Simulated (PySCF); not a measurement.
A PySCF script (with the pyscf-properties extension) for the NMR shieldings of SMILES C1B(Cl)BCBCC1, C4H10B3Cl, on a GFN2-xTB geometry:

```python
import basis_set_exchange as bse
import numpy as np
from pyscf import gto, dft
from pyscf.prop import nmr

atoms = """
Cl    0.340291    3.401306   -0.237156
B     0.064216    1.770452    0.255966
B    -1.431421    1.086909    0.345233
C    -1.756129   -0.045608   -0.702353
B    -1.103387   -1.301581   -0.011403
C     0.453544   -1.491670    0.136449
C     1.410892   -0.394771   -0.341572
C     1.373650    0.888649    0.512432
H    -2.237127    1.293711    1.175007
H    -2.817934   -0.184334   -0.890521
H    -1.247803    0.141913   -1.647702
H    -1.792461   -2.142554    0.430495
H     0.712694   -2.415265   -0.395394
H     0.683057   -1.714371    1.184313
H     1.193913   -0.143200   -1.381623
H     2.430805   -0.789678   -0.311265
H     2.283131    1.458041    0.304149
H     1.431311    0.588370    1.563289
"""
names = dict.fromkeys(["Cl", "B", "C", "H"], "pcSseg-1")
basis = {el: gto.basis.parse(bse.get_basis(n, elements=[el], fmt="nwchem")) for el, n in names.items()}
mol = gto.M(atom=atoms, basis=basis, charge=0, verbose=0)
mf = dft.RKS(mol, xc="PBE0")
mf.grids.level = 2
mf.grids.alignment = dft.numint.BLKSIZE   # the property module wants whole blocks of grid points
mf.conv_tol = 1e-9
mf.kernel()

calc = nmr.RKS(mf)   # GIAO
C = mf.mo_coeff
Co = C[:, mf.mo_occ > 0]
resp = mf.gen_response(singlet=True, hermi=2)
def vind(x):   # induced exchange potential for any number of trial vectors
    d = np.einsum("pi,xij,qj->xpq", C, 2 * x.reshape(-1, C.shape[1], Co.shape[1]), Co, optimize=True)
    return np.einsum("xpq,pi,qj->xij", resp(d - d.transpose(0, 2, 1)), C, Co, optimize=True).ravel()
mo1, _ = nmr.rhf.solve_mo1(calc, with_cphf=vind)
sigma = calc.kernel(mo1)
for i, s in enumerate(sigma):   # ppm
    w = np.linalg.eigvalsh((s + s.T) / 2)
    print("%2d %-2s iso %8.1f  s11 %8.1f  s22 %8.1f  s33 %8.1f" % (i, mol.atom_pure_symbol(i), w.mean(), *w))
```

Q: What are the results?

A: 
```
 0 Cl iso    651.4  s11    375.4  s22    541.5  s33   1037.3
 1 B  iso     12.5  s11    -81.9  s22      4.9  s33    114.4
 2 B  iso      4.4  s11    -85.5  s22    -33.3  s33    132.0
 3 C  iso    127.2  s11     37.3  s22    148.6  s33    195.7
 4 B  iso      9.7  s11    -73.3  s22    -25.2  s33    127.6
 5 C  iso    145.7  s11    111.5  s22    152.9  s33    172.7
 6 C  iso    165.4  s11    153.0  s22    169.0  s33    174.3
 7 C  iso    145.8  s11    131.5  s22    146.3  s33    159.4
 8 H  iso     22.8  s11     14.2  s22     25.9  s33     28.2
 9 H  iso     27.4  s11     25.6  s22     26.4  s33     30.2
10 H  iso     28.3  s11     25.3  s22     27.1  s33     32.5
11 H  iso     23.4  s11     17.5  s22     25.9  s33     26.8
12 H  iso     29.7  s11     24.5  s22     28.4  s33     36.2
13 H  iso     30.1  s11     25.5  s22     29.4  s33     35.4
14 H  iso     30.0  s11     26.6  s22     28.9  s33     34.4
15 H  iso     29.6  s11     23.7  s22     29.3  s33     36.0
16 H  iso     29.8  s11     25.4  s22     29.5  s33     34.5
17 H  iso     30.5  s11     26.6  s22     30.0  s33     34.8
```

These numbers come from an equivalent density-fitted implementation of the same equations, which agrees with the script to about 0.01 ppm for H and up to a few tenths of a ppm for heavy atoms, so last digits may differ.

Size and cost of the density-fitted run: 193 basis functions, 53 s wall time on 1 thread of an Arm Neoverse N1, shared host; peak memory 0.86 GiB.
